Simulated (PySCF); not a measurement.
Job file and geometry (Å, from GFN2-xTB) of an NMR shielding run on SMILES CC[SiH2]CN([SiH3])[SiH3], C₃H₁₅NSi₃, GIAO PBE0/pcSseg-1 NMR shielding, non-relativistic, gas phase in PySCF; density fitting, a coarse starting grid and PySCF grid level 2 are the driver's defaults:

```
$ OMP_NUM_THREADS=1 python probes_run.py task.json out

{"job": {"kind": "nmr", "xc": "PBE0", "basis": "pcSseg-1"}, "charge": 0, "multiplicity": 1}
C     -3.641531    -0.226463     0.615233
C     -2.431601    -0.608927    -0.227870
Si    -0.808420     0.117270     0.452266
C      0.576076    -0.274055    -0.799992
N      1.914422     0.108507    -0.370817
Si     2.368327     1.766868    -0.585218
Si     2.781911    -1.038945     0.594898
H     -3.762851     0.853445     0.640901
H     -3.519256    -0.575155     1.637612
H     -4.554238    -0.662611     0.211979
H     -2.595094    -0.273850    -1.254092
H     -2.362596    -1.697741    -0.270152
H     -0.935940     1.572067     0.619561
H     -0.506285    -0.483649     1.758571
H      0.359210     0.233882    -1.745283
H      0.577332    -1.346395    -1.018193
H      3.822494     1.819855    -0.488457
H      1.751969     2.644367     0.419674
H      1.901729     2.161938    -1.917775
H      4.169507    -0.593868     0.632503
H      2.644792    -2.341386    -0.065904
H      2.239635    -1.135770     1.957354
```

Task: Write the output of this run.

Result: 
```
coarse grid: 18496 points
cycle   1  E = -1045.8541430519  dE =  2.547e-01  |g| = 4.901e-01  |ddm| = 4.054e+00
cycle   2  E = -1045.8081428964  dE =  4.600e-02  |g| = 6.625e-01  |ddm| = 1.049e+00
cycle   3  E = -1045.9099989666  dE = -1.019e-01  |g| = 9.057e-02  |ddm| = 6.862e-01
cycle   4  E = -1045.9114912249  dE = -1.492e-03  |g| = 3.556e-02  |ddm| = 1.051e-01
cycle   5  E = -1045.9117955041  dE = -3.043e-04  |g| = 5.983e-03  |ddm| = 3.616e-02
cycle   6  E = -1045.9118029046  dE = -7.401e-06  |g| = 1.483e-03  |ddm| = 6.393e-03
final grid: 160976 points
cycle   7  E = -1045.9487663751  dE = -3.012e-05  |g| = 7.527e-03  |ddm| = 2.464e-02
cycle   8  E = -1045.9487562739  dE =  1.010e-05  |g| = 9.940e-03  |ddm| = 1.528e-02
cycle   9  E = -1045.9487803279  dE = -2.405e-05  |g| = 1.010e-03  |ddm| = 9.067e-03
cycle  10  E = -1045.9487805251  dE = -1.972e-07  |g| = 2.896e-04  |ddm| = 1.053e-03
cycle  11  E = -1045.9487805434  dE = -1.828e-08  |g| = 4.280e-05  |ddm| = 2.784e-04
cycle  12  E = -1045.9487805437  dE = -3.656e-10  |g| = 1.761e-05  |ddm| = 6.643e-05
converged SCF energy = -1045.9487805437

GIAO shielding tensors (ppm)
atom      isotropic    diamagn.    paramagn.     s11        s22        s33       span
  0 C      175.348     244.106     -68.757    167.540    169.879    188.627     21.086
  1 C      181.620     255.404     -73.784    175.080    179.342    190.437     15.357
  2 Si     399.553     883.956    -484.403    377.407    379.436    441.816     64.409
  3 C      147.825     253.423    -105.598    121.025    129.777    192.672     71.646
  4 N      269.541     327.818     -58.277    256.981    262.214    289.427     32.446
  5 Si     392.853     880.651    -487.798    334.726    365.176    478.657    143.932
  6 Si     394.181     880.721    -486.540    336.723    365.264    480.556    143.833
  7 H       30.735      28.680       2.056     25.989     29.297     36.920     10.931
  8 H       30.719      28.574       2.145     26.022     29.274     36.860     10.838
  9 H       30.238      26.148       4.090     24.955     27.542     38.218     13.263
 10 H       31.154      33.609      -2.455     25.802     30.791     36.869     11.067
 11 H       31.069      33.475      -2.406     25.799     30.481     36.926     11.127
 12 H       27.502      32.804      -5.302     23.323     27.796     31.386      8.063
 13 H       27.459      32.749      -5.290     23.437     27.538     31.402      7.965
 14 H       28.768      34.452      -5.684     23.559     29.205     33.539      9.980
 15 H       28.859      34.713      -5.853     23.559     29.376     33.643     10.084
 16 H       26.979      29.772      -2.793     23.142     25.633     32.163      9.021
 17 H       26.768      30.156      -3.387     22.827     25.383     32.094      9.267
 18 H       27.080      30.173      -3.093     24.123     25.010     32.108      7.985
 19 H       27.010      29.811      -2.801     23.178     25.698     32.154      8.975
 20 H       27.110      30.120      -3.010     24.001     25.030     32.299      8.298
 21 H       26.797      30.240      -3.442     22.807     25.579     32.007      9.200
```

Task: Turn these shieldings into chemical shifts. δ = σ(ref) − σ, references computed at the same level: 13C (186.93 ppm) and 29Si (349.16 ppm) and 1H (31.72 ppm) vs TMS; 15N (267.73 ppm) against NH3.

Result: Averaging equivalent atoms: C 3: 39.1; C 0: 11.6; C 1: 5.3; Si 5/6: -44.4; Si 2: -50.4; N 4: -1.8; H 16/17/18/19/20/21: 4.76; H 12/13: 4.24; H 14/15: 2.90; H 7/8/9: 1.15; H 10/11: 0.61 ppm. Experimental scales use liquid or dissolved standards, which lie at an offset from isolated NH3 (liquid NH3: subtract about 20 ppm).

Size and cost of the density-fitted run: 215 basis functions, 42 s wall time on 1 thread of an Arm Neoverse V1, shared host; peak memory 1.1 GiB.
